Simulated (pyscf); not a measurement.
Optimised with ωB97X-D3(BJ)/def2-SVP in PySCF. MP2 and CC: frozen core, UHF for open shells. ΔMP2 is the change of the MP2 total energy from the triple- to the quadruple-zeta basis.

Task: How much does it cost (ΔH, 298 K, CCSD(T)/def2-TZVPP + ΔMP2(QZVPP)) to split F–B(F)–Br at its B–Br bond into [F–B–F]• + Br•?

Result: B–Br to [F–B–F]• + Br•: 107.2 kcal/mol. The radicals are drawn with the spin at the cut bond; how far it spreads was not checked. The CCSD(T) − MP2 part came from the unnamed code, without density fitting, on the same reference. The frozen core leaves the outer d or s,p core shells of the metals and heavy elements correlated in the MP2 and CC values, and def2-TZVPP describes them poorly, which can shift differences by a few kcal/mol. Left out: the spin-orbit lowering of Br, which is large for Br, Se, Te and I. Elements up to Kr have no core potential and no relativistic terms here.
